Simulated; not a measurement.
Reaction (redistribution): `[SiH3][O][Cd][SH]` + `CS[SiH](O)O` → `[OH][Cd][O][SiH3]` + `CS[SiH](O)S`

Isolated molecules relaxed with PBE0-D4/def2-TZVP; ΔE leaves out vibrations. CCSD(T)/CBS is the MP2 limit (def2-TZVPP, def2-QZVPP) plus CCSD(T) − MP2 in def2-TZVPP, frozen cores. DFT in def2-TZVPP. B3LYP here is the variant with VWN-RPA as its local correlation; programs differ in this. Elements past krypton have def2 core potentials. For Cd outer-core shells are correlated without core-valence functions, which leaves a few kJ/mol of doubt a bond. Each species was taken in one conformer, which may not be the lowest.

`[SiH3][O][Cd][SH]`:

```xyz
8

Si    0.643    0.267    1.677
O     0.119    0.910    0.283
Cd   -0.718    0.262   -1.369
S    -1.744   -0.381   -3.339
H     0.086   -1.103    1.908
H     2.129    0.145    1.692
H     0.236    1.124    2.825
H    -0.751   -1.223   -3.676
```

`CS[SiH](O)O`:

```xyz
11

C    -0.330   -0.990   -1.649
S    -1.173   -0.676   -0.069
Si    0.374    0.400    0.913
O    -0.091    0.568    2.475
O     0.659    1.884    0.296
H    -0.970   -1.660   -2.222
H    -0.191   -0.065   -2.206
H     0.633   -1.474   -1.488
H     1.659   -0.313    0.740
H    -0.503   -0.186    2.900
H    -0.066    2.511    0.310
```

`[OH][Cd][O][SiH3]`:

Cartesian coordinates in Å:
```
O 0.237 2.883 1.898
Cd 0.293 1.432 0.593
O 0.528 0.046 -0.761
Si 0.024 -1.489 -0.925
H -0.660 3.116 2.149
H 0.540 -2.368 0.167
H -1.466 -1.594 -0.896
H 0.505 -2.026 -2.226
```

`CS[SiH](O)S`:

Cartesian coordinates in Å:
```
C -1.099 1.644 -0.013
S 0.561 1.074 0.463
Si 0.435 -0.930 -0.211
O -0.527 -1.911 0.683
S 2.421 -1.704 -0.145
H -1.868 1.136 0.568
H -1.138 2.711 0.201
H -1.273 1.490 -1.078
H -0.190 -0.959 -1.552
H -0.302 -2.006 1.612
H 2.981 -0.545 -0.528
```

Q: Is it downhill or uphill in electronic energy at CCSD(T)/CBS, and by how much? (Best estimate.)

A: The calculation gave: Uphill: ΔE = +134.8 kJ/mol.

Q: What do these levels give: PBE-D4, PBE0-D4, ωB97M-V, r2SCAN, PBE0, B3LYP, MP2/def2-TZVPP, SCS-MP2/def2-TZVPP, HF/def2-QZVPP, HF/CBS(def2), MP2/CBS(def2), CCSD/CBS(def2)? (Estimate.)

A: Computed: PBE-D4 118.8, PBE0-D4 132.0, ωB97M-V 137.4, r2SCAN 132.0, PBE0 133.8, B3LYP 136.5, MP2/def2-TZVPP 133.9, SCS-MP2/def2-TZVPP 134.0, HF/def2-QZVPP 162.5, HF/CBS(def2) 162.3, MP2/CBS(def2) 134.4, CCSD/CBS(def2) 139.5 kJ/mol.

Largest T1 diagnostic among the species: 0.016.

From PBE to PBE0 (25 % exact exchange), in def2-TZVPP and without D4, ΔE moves by +12.9 kJ/mol. The D4 term adds −3.5 kJ/mol with B3LYP and −1.9 kJ/mol with PBE0; it sums over pairs of atoms, weighted by their polarisabilities, and B3LYP, whose exchange is more repulsive, gets the larger term.

Wall-clock times of runs on species here (8 to 11 atoms): PBE-D4/def2-TZVPP single point (4 runs), 2.1 to 3.1 s each; PBE0-D4/def2-TZVPP single point (4 runs), 2.4 to 4.1 s each; wB97M-V/def2-TZVPP single point (4 runs), 11 to 14 s each; MP2/def2-QZVPP single point (4 runs), 14 to 25 s each; PBE0-D4/def2-TZVP vibrational analysis (2 runs), 90 to 94 s each; CCSD(T)/def2-TZVPP single point (4 runs), 3.1 to 3.5 min each. They ran on 4 threads of Arm Neoverse V1 or Arm Neoverse V2. The hosts were shared with other jobs. The program was a development build.
